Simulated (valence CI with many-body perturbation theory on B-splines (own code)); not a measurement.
**Valence orbitals of Cn31+**

Method: valence CI with perturbative core correlation (CI+MBPT): three valence electrons over a frozen Dirac-Fock core [Xe] 4f14 5d10, radial functions for each j: 7 s, 7 p, 7 d, 7 f, 4 g, 2 h, with the one-electron correlation potential Σ1, the two-electron term Σ2, the three-electron term Σ3, Breit, model QED; selected CI, second order for the rest, scaled by the run's own slope (own B-spline code, finite nucleus).

The last digits are not significant, and no measured levels were compared; by estimate large intervals hold to a few tenths of a per cent, small ones and those within an open d or f shell to about a per cent. Excitations out of the core, of the other parity, are not computed and may begin above about 161 eV (a cautious bound); beyond it only levels of the ground parity were kept, without lifetimes. The start configuration was taken from a lighter ion of the sequence.

These are the spectroscopic orbitals of the CI (the correlating ones are not listed), shaped by the core and the other valence electrons. h is the expectation value of the core's Dirac-Fock operator, without the valence repulsion; Σ1 is computed up to l = 3 at one energy for each symmetry, that of its lowest orbital but kept below the first core excitation, so for empty shells it is not the orbital's own correlation shift; Breit and QED include the response of the core.

```
Orbital  h (hartree)  Σ1 (cm⁻¹)  Breit (cm⁻¹)  QED (cm⁻¹)  ⟨r⟩ (bohr)
  6s1/2      -33.965     -28306          7754        6012      0.7814
  7s1/2      -21.711      -9447          3851        2962       1.218
  8s1/2       -15.16      -4617          2156        1687       1.746
  6p1/2      -32.039     -29754         11817        1194      0.8043
  7p1/2        -20.7      -9883          5987         604       1.252
  8p1/2      -14.558      -4860          3338         350       1.793
  6p3/2      -28.627     -23218          4320        1195      0.9060
  7p3/2      -18.949      -8616          2344         649       1.371
  8p3/2      -13.521      -4380          1693         387       1.933
  6d3/2       -25.75     -18395          3492        -268      0.9552
  7d3/2      -17.358      -7674          1936        -142       1.448
  8d3/2      -12.548      -4142          1190       -85.0       2.033
  6d5/2      -25.182     -16704          2153       -52.4      0.9791
  7d5/2      -17.049      -7163          1210       -24.5       1.475
  8d5/2       -12.36      -3913           776       -13.8       2.065
  5f5/2      -34.868     -25826          1526        -948      0.5863
  6f5/2       -21.67     -13104           863        -346       1.051
  5f7/2      -34.528     -24476          -204        -677      0.5946
  6f7/2       -21.51     -12927           158        -238       1.060
  5g7/2      -26.661                    -1311        -445      0.6354
  5g9/2      -26.615                    -1981        -379      0.6385
```

Among the shells of the start configuration 5f1 6s2, Σ1 is largest in size for 6s1/2, where it is 0.38 % of h.

Lowest root of each symmetry, sizes in configuration state functions:

```
   J  Parity  Roots  Reference  Variational  Second order  Change by selected CI (cm⁻¹)  Change by second order (cm⁻¹)
 1/2    even     12         63         6251          7575                         -4910                              0
 3/2    even     18        114        11199         17248                         -2553                              0
 5/2    even     24        146        14355         19683                         -2802                              0
 7/2    even     26        148        15192         21338                         -1826                              0
 9/2    even     22        127        13857         19652                         -2082                              0
11/2    even     18         91        11019         17454                         -1732                              0
13/2    even     14         60         7737         11379                         -2262                             -1
15/2    even      9         32         5241          5902                         -1642                              0
17/2    even      6         16         3506          2534                         -1738                              0
19/2    even      4          6         1807           313                         -1487                              0
21/2    even      2          2          780           866                         -1848                              0
 1/2     odd     12         58         5676          7480                         -4686                              0
 3/2     odd     22        102         9650         14473                         -4043                              0
 5/2     odd     26        119        11761         18863                         -4799                              0
 7/2     odd     27        119        12663         19543                         -3375                              0
 9/2     odd     23        102        11343         18871                         -2494                              0
11/2     odd     17         77         9268         15824                         -2106                              0
13/2     odd     10         47         7214         11439                         -2628                              0
15/2     odd      6         25         4519          8019                         -2845                              0
17/2     odd      2          8         2310          3909                         -3094                             -1
```

Cost: the calculation behind this needed 95 s of wall time on one thread of Intel Xeon at 2.3 GHz. The host was shared with other jobs.
